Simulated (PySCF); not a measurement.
**`[H]/N=C\[C@H]1CCOS1(=O)=O`, C4H7NO3S**

Geometry:
```tsv
atom	x (Å)	y (Å)	z (Å)
N1	2.685	1.022	0.576
C2	1.662	0.317	0.722
C3	0.558	0.100	-0.255
C4	-0.116	-1.259	-0.233
C5	-1.620	-0.984	-0.371
O6	-1.920	0.081	0.500
S7	-0.824	1.242	0.224
O8	-1.189	1.980	-0.942
O9	-0.597	1.949	1.435
H10	2.774	1.495	-0.322
H11	1.547	-0.181	1.680
H12	0.824	0.430	-1.259
H13	0.067	-1.746	0.728
H14	0.240	-1.911	-1.030
H15	-1.869	-0.691	-1.398
H16	-2.229	-1.836	-0.068
```

Method used: GIAO CAM-B3LYP/pcSseg-1 magnetisability, rotational g tensor and spin-rotation constants, non-relativistic, gas phase (PySCF 2.14.0). Geometry: GFN2-xTB.

Q: How diamagnetic is it, and how anisotropic?

A: Isotropic -1212 × 10⁻³⁰ J/T², or -73.0 × 10⁻⁶ cm³/mol; principal values -1344, -1208, -1084 × 10⁻³⁰ J/T², anisotropy 226 × 10⁻³⁰ J/T² (root of half the summed squared differences of the principal values). The susceptibility is in cgs units.

Q: Split it along the inertial axes a, b, c into diamagnetic and paramagnetic parts about the centre of mass, with the quadrupole moment.

A: 
| axis | χ (10⁻⁶ cm³/mol) | diamagnetic (10⁻⁶ cm³/mol) | paramagnetic (10⁻⁶ cm³/mol) | summed x² of all electrons (Å²) | quadrupole Θ (D Å) |
| --- | --- | --- | --- | --- | --- |
| a | -72.3 | -671.8 | 599.5 | 172.1 | -7.47 |
| b | -77.7 | -926.0 | 848.3 | 112.2 | +4.90 |
| c | -69.0 | -1206.4 | 1137.4 | 46.1 | +2.58 |

Anisotropies 2χaa − χbb − χcc = +2.1 and 2χbb − χaa − χcc = -14.2 × 10⁻⁶ cm³/mol. Θ is traceless in Buckingham's convention.

Q: And the rotational g tensor?

A: 
```
axis  rotational constant (GHz)        g  nuclear part  electronic part
   a                     2.1193  -0.0339        0.5630          -0.5969
   b                     1.4330  -0.0242        0.5469          -0.5711
   c                     1.0670  -0.0217        0.5484          -0.5702
```
Asymmetric top; isotopes 12C, 1H, 14N, 16O, 32S; no vibrational averaging.

The PySCF run behind this (16 atoms in its input) took 95 s of wall time on one thread of Arm Neoverse N1, with a peak memory of 0.99 GiB. The host was shared, so the time is rough.
